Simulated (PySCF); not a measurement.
Several orderings of computed values.

Species are written as SMILES; each is one conformer at its optimised geometry, gas phase, non-relativistic unless stated; the electronic structure was computed with PySCF and density fitting.

Dipoles, sizes and rotational constants follow the conformer. The torsions of the flexible species, by atom-mapped SMILES:
- `[CH2:1]=[CH:2][C@@:3]1([O:4][CH:5]=[O:6])[CH:7]=[CH:8][C@H:9]([F:10])[O:11]1`: C1–C2–C3–O4 -54°, C2–C3–O4–C5 -52°, C3–O4–C5–O6 5°
- `[CH3:1][S:2][c:3]1[p:4][cH:5][p:6][cH:7][c:8]1[CH3:9]`: C1–S2–C3–P4 0°
- `[CH3:1][C:2]#[C:3][P@:4](=[O:5])([OH:6])[CH2:7][C:8]([F:9])([F:10])[F:11]`: C3–P4–C7–C8 -78°, P4–C7–C8–F9 46°, H–O6–P4–C3 115°
- `[CH3:1][S@:2](=[O:3])[c:4]1[cH:5][cH:6][cH:7][cH:8][c:9]1[NH2:10]`: C1–S2–C4–C5 -99°, H–N10–C9–C8 -20°, H–N10–C9–C8 -160°
- `[NH2:1][SiH2:2][P:3]([SiH3:4])[SiH3:5]`: N1–Si2–P3–Si4 67°, H–N1–Si2–P3 34°, H–N1–Si2–P3 172°
- `[O:1]=[S:2](=[O:3])([F:4])[c:5]1[cH:6][cH:7][cH:8][cH:9][cH:10]1`: O1–S2–C5–C6 22°
- `[CH2:1]=[N:2][CH2:3][c:4]1[cH:5][c:6]([S:7][CH3:8])[cH:9][o:10]1`: C1–N2–C3–C4 -3°, N2–C3–C4–C5 -80°, C5–C6–S7–C8 -5°
- `[CH3:1][CH2:2][CH2:3][P@@H+:4]([PH2:5])[c:6]1[cH:7][cH:8][cH:9][o:10]1`: C1–C2–C3–P4 59°, C2–C3–P4–P5 40°, C3–P4–C6–C7 -124°, H–P5–P4–C3 164°, H–P5–P4–C3 71°
- `[CH3:1][O:2][C:3](=[O:4])[c:5]1[o:6][cH:7][p:8][c:9]1[C:10]([CH3:11])=[O:12]`: C1–O2–C3–O4 5°, O2–C3–C5–O6 -130°, P8–C9–C10–C11 23°
- `[CH3:1][N:2]([CH3:3])[C:4](=[S:5])[c:6]1[cH:7][cH:8][cH:9][o:10]1`: C1–N2–C4–S5 171°, N2–C4–C6–C7 168°
- `[F:1][CH2:2][O:3][CH+:4][CH:5][Cl:6]`: F1–C2–O3–C4 0°, C2–O3–C4–C5 180°, O3–C4–C5–Cl6 180°

(1) Rank by dipole moment, highest first (PBE0/pcSseg-1 at GFN2-xTB geometries).
A. `c1cc(c(cc1)[S@@](=O)C)N`
B. `N[SiH2]P([SiH3])[SiH3]`
C. `CSc1pcpcc1C`
D. `CC#C[P@](=O)(O)CC(F)(F)F`
E. `C=C[C@@]1(OC=O)C=C[C@H](F)O1`

(2) Rank by HOMO energy, lowest first (PBE0/pcSseg-1 at GFN2-xTB geometries).
A. `C=NCc1cc(SC)co1`
B. `C=C[C@@]1(OC=O)C=C[C@H](F)O1`
C. `p1cpcc(C)c1SC`
D. `O=S(=O)(F)c1ccccc1`
E. `CCC[P@@H+](P)c1ccco1`
F. `CC#C[P@](=O)(O)CC(F)(F)F`
G. `C[S@](=O)C1=CC=CC=C1N`

(3) Give the two extremes of that set in hartree.

(4) Rank by HOMO–LUMO gap, highest first (PBE0/pcSseg-1 at GFN2-xTB geometries).
A. `CSc1pcpcc1C`
B. `CN(C)C(=S)c1ccco1`
C. `C=NCc1cc(SC)co1`
D. `C(=O)O[C@@]1(C=C[C@@H](O1)F)C=C`
E. `CCC[P@@H+](P)c1ccco1`
F. `[P@](C#CC)(O)(CC(F)(F)F)=O`
G. `COC(=O)c1ocpc1C(C)=O`

(5) Rank by smallest rotational constant, highest first (GFN2-xTB).
A. `CSc1pcpcc1C`
B. `CN(C)C(=S)c1ccco1`
C. `FCO[CH+][CH]Cl` [radical]
D. `O1[C@@](C=C[C@@H]1F)(OC=O)C=C`

Results:

(1) D (4.46 D), E (3.68 D), A (2.44 D), C (1.79 D), B (1.24 D).

(2) E (-11.01 eV), D (-8.42 eV), F (-8.23 eV), B (-7.71 eV), C (-6.31 eV), G (-6.13 eV), A (-5.94 eV).

(3) `CCC[P@@H+](P)c1ccco1`: -0.405 Eh; `C=NCc1cc(SC)co1`: -0.218 Eh.

(4) F (7.90 eV), D (6.68 eV), E (6.02 eV), C (5.77 eV), G (5.56 eV), A (4.42 eV), B (4.25 eV).

(5) C (0.981 GHz), D (0.771 GHz), B (0.644 GHz), A (0.552 GHz).

Time and hardware: 11 timed runs behind this (inputs of 10 to 23 atoms) needed 19 s to 3.8 min of wall time each (median 55 s), on one thread of various Arm Neoverse and Intel Xeon processors (where recorded). Some hosts were shared with other jobs, which can slow a run.
